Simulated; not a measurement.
Es I, configuration [Rn] 5f11 7s2.

Calculated with a radial shooting solver on a logarithmic mesh with Libxc functionals: scalar-relativistic Kohn-Sham, PBE, spin-polarised, spherical densities, finite nucleus; open shells are filled with parallel spins first (spin-orbit coupling, left out, can overturn this in heavy ions); Fermi nuclear charge, rms radius 5.85 fm (estimated from 0.836 A^(1/3) + 0.57 fm); hard spherical wall at 5 bohr.

Energy parts (eV):
| part | energy |
|---|---|
| total | -919590.17 |
| kinetic | 1117514.01 |
| electron-nucleus | -2361595.59 |
| Hartree | 339192.98 |
| exchange-correlation | -14701.57 |

Orbitals (lengths in bohr, moments of r in powers of bohr; <r^-3> diverges for s and p1/2; r(90%) holds 90 % of the orbital's charge):
[
 {"orbital": "1s up", "occ.": "1", "eigenvalue (eV)": "-138983.4", "<r^2>": "0.0002114", "<r>": "0.01220", "r(90%)": "0.0228", "<r^-3>": "-"},
 {"orbital": "1s down", "occ.": "1", "eigenvalue (eV)": "-138983.4", "<r^2>": "0.0002114", "<r>": "0.01220", "r(90%)": "0.0228", "<r^-3>": "-"},
 {"orbital": "2s up", "occ.": "1", "eigenvalue (eV)": "-26744.12", "<r^2>": "0.003125", "<r>": "0.05115", "r(90%)": "0.0802", "<r^-3>": "-"},
 {"orbital": "2s down", "occ.": "1", "eigenvalue (eV)": "-26744.11", "<r^2>": "0.003125", "<r>": "0.05115", "r(90%)": "0.0802", "<r^-3>": "-"},
 {"orbital": "2p up", "occ.": "3", "eigenvalue (eV)": "-21599.14", "<r^2>": "0.002917", "<r>": "0.04873", "r(90%)": "0.0799", "<r^-3>": "65330"},
 {"orbital": "2p down", "occ.": "3", "eigenvalue (eV)": "-21599.13", "<r^2>": "0.002917", "<r>": "0.04873", "r(90%)": "0.0799", "<r^-3>": "65330"},
 {"orbital": "3s up", "occ.": "1", "eigenvalue (eV)": "-6904.735", "<r^2>": "0.02005", "<r>": "0.1322", "r(90%)": "0.195", "<r^-3>": "-"},
 {"orbital": "3s down", "occ.": "1", "eigenvalue (eV)": "-6904.336", "<r^2>": "0.02005", "<r>": "0.1322", "r(90%)": "0.195", "<r^-3>": "-"},
 {"orbital": "3p up", "occ.": "3", "eigenvalue (eV)": "-5500.165", "<r^2>": "0.02219", "<r>": "0.1382", "r(90%)": "0.207", "<r^-3>": "16310"},
 {"orbital": "3p down", "occ.": "3", "eigenvalue (eV)": "-5499.740", "<r^2>": "0.02219", "<r>": "0.1382", "r(90%)": "0.207", "<r^-3>": "16320"},
 {"orbital": "3d up", "occ.": "5", "eigenvalue (eV)": "-4415.044", "<r^2>": "0.01861", "<r>": "0.1262", "r(90%)": "0.195", "<r^-3>": "1685"},
 {"orbital": "3d down", "occ.": "5", "eigenvalue (eV)": "-4414.708", "<r^2>": "0.01861", "<r>": "0.1262", "r(90%)": "0.195", "<r^-3>": "1686"},
 {"orbital": "4s up", "occ.": "1", "eigenvalue (eV)": "-1828.533", "<r^2>": "0.09107", "<r>": "0.2841", "r(90%)": "0.406", "<r^-3>": "-"},
 {"orbital": "4s down", "occ.": "1", "eigenvalue (eV)": "-1828.280", "<r^2>": "0.09107", "<r>": "0.2841", "r(90%)": "0.406", "<r^-3>": "-"},
 {"orbital": "4p up", "occ.": "3", "eigenvalue (eV)": "-1371.009", "<r^2>": "0.1086", "<r>": "0.3093", "r(90%)": "0.446", "<r^-3>": "4459"},
 {"orbital": "4p down", "occ.": "3", "eigenvalue (eV)": "-1370.802", "<r^2>": "0.1086", "<r>": "0.3093", "r(90%)": "0.446", "<r^-3>": "4459"},
 {"orbital": "4d up", "occ.": "5", "eigenvalue (eV)": "-957.7101", "<r^2>": "0.1175", "<r>": "0.3197", "r(90%)": "0.472", "<r^-3>": "426.0"},
 {"orbital": "4d down", "occ.": "5", "eigenvalue (eV)": "-957.4771", "<r^2>": "0.1174", "<r>": "0.3197", "r(90%)": "0.471", "<r^-3>": "426.0"},
 {"orbital": "4f up", "occ.": "7", "eigenvalue (eV)": "-537.1237", "<r^2>": "0.1117", "<r>": "0.3100", "r(90%)": "0.476", "<r^-3>": "98.00"},
 {"orbital": "4f down", "occ.": "7", "eigenvalue (eV)": "-536.7454", "<r^2>": "0.1117", "<r>": "0.3100", "r(90%)": "0.476", "<r^-3>": "97.99"},
 {"orbital": "5s up", "occ.": "1", "eigenvalue (eV)": "-415.2176", "<r^2>": "0.3737", "<r>": "0.5783", "r(90%)": "0.814", "<r^-3>": "-"},
 {"orbital": "5s down", "occ.": "1", "eigenvalue (eV)": "-414.0199", "<r^2>": "0.3730", "<r>": "0.5777", "r(90%)": "0.814", "<r^-3>": "-"},
 {"orbital": "5p up", "occ.": "3", "eigenvalue (eV)": "-269.2003", "<r^2>": "0.4819", "<r>": "0.6553", "r(90%)": "0.930", "<r^-3>": "1138"},
 {"orbital": "5p down", "occ.": "3", "eigenvalue (eV)": "-267.6679", "<r^2>": "0.4808", "<r>": "0.6546", "r(90%)": "0.929", "<r^-3>": "1143"},
 {"orbital": "5d up", "occ.": "5", "eigenvalue (eV)": "-128.6723", "<r^2>": "0.6528", "<r>": "0.7582", "r(90%)": "1.10", "<r^-3>": "91.01"},
 {"orbital": "5d down", "occ.": "5", "eigenvalue (eV)": "-126.8886", "<r^2>": "0.6517", "<r>": "0.7575", "r(90%)": "1.10", "<r^-3>": "91.38"},
 {"orbital": "5f up", "occ.": "7", "eigenvalue (eV)": "-1.7477", "<r^2>": "1.643", "<r>": "1.150", "r(90%)": "1.87", "<r^-3>": "10.47"},
 {"orbital": "5f down", "occ.": "4", "eigenvalue (eV)": "-0.0729", "<r^2>": "1.725", "<r>": "1.173", "r(90%)": "1.93", "<r^-3>": "10.27"},
 {"orbital": "6s up", "occ.": "1", "eigenvalue (eV)": "-55.0462", "<r^2>": "1.825", "<r>": "1.277", "r(90%)": "1.82", "<r^-3>": "-"},
 {"orbital": "6s down", "occ.": "1", "eigenvalue (eV)": "-53.4809", "<r^2>": "1.843", "<r>": "1.283", "r(90%)": "1.83", "<r^-3>": "-"},
 {"orbital": "6p up", "occ.": "3", "eigenvalue (eV)": "-21.6282", "<r^2>": "3.031", "<r>": "1.637", "r(90%)": "2.39", "<r^-3>": "165.6"},
 {"orbital": "6p down", "occ.": "3", "eigenvalue (eV)": "-20.5596", "<r^2>": "3.097", "<r>": "1.654", "r(90%)": "2.42", "<r^-3>": "160.6"},
 {"orbital": "6d up", "occ.": "0", "eigenvalue (eV)": "3.7094", "<r^2>": "6.954", "<r>": "2.507", "r(90%)": "3.62", "<r^-3>": "5.333"},
 {"orbital": "6d down", "occ.": "0", "eigenvalue (eV)": "4.0890", "<r^2>": "7.098", "<r>": "2.535", "r(90%)": "3.64", "<r^-3>": "5.030"},
 {"orbital": "6f up", "occ.": "0", "eigenvalue (eV)": "19.2733", "<r^2>": "10.82", "<r>": "3.167", "r(90%)": "4.14", "<r^-3>": "1.363"},
 {"orbital": "6f down", "occ.": "0", "eigenvalue (eV)": "19.4731", "<r^2>": "10.81", "<r>": "3.160", "r(90%)": "4.14", "<r^-3>": "1.482"},
 {"orbital": "7s up", "occ.": "1", "eigenvalue (eV)": "1.0464", "<r^2>": "9.122", "<r>": "2.909", "r(90%)": "3.90", "<r^-3>": "-"},
 {"orbital": "7s down", "occ.": "1", "eigenvalue (eV)": "1.2800", "<r^2>": "9.188", "<r>": "2.920", "r(90%)": "3.91", "<r^-3>": "-"},
 {"orbital": "7p up", "occ.": "0", "eigenvalue (eV)": "9.2441", "<r^2>": "10.54", "<r>": "3.113", "r(90%)": "4.11", "<r^-3>": "50.01"},
 {"orbital": "7p down", "occ.": "0", "eigenvalue (eV)": "9.4934", "<r^2>": "10.55", "<r>": "3.114", "r(90%)": "4.11", "<r^-3>": "50.63"}
]

The highest occupied level is 7s down at 1.280 eV. The density falls to 0.001 e/bohr^3 at r = 4.33 bohr. Summed over all electrons, <r^2> = 72.88 bohr^2, which gives a Langevin (diamagnetic) susceptibility term of -57.7 x 10^-6 cm^3/mol. The electron density at the nucleus is 1.256e+07 e/bohr^3 (large components only). The spin density at the nucleus is -5.32 e/bohr^3 (1s 0.01, 2s -1.88, 3s -13.91, 4s 13.20, 5s -46.27, 6s 39.94, 7s 3.59). Spin moment in Bohr magnetons: 3.

The run behind this took 0.35 s on one thread of Arm Neoverse V2. The host was shared with other jobs, which can slow a run.
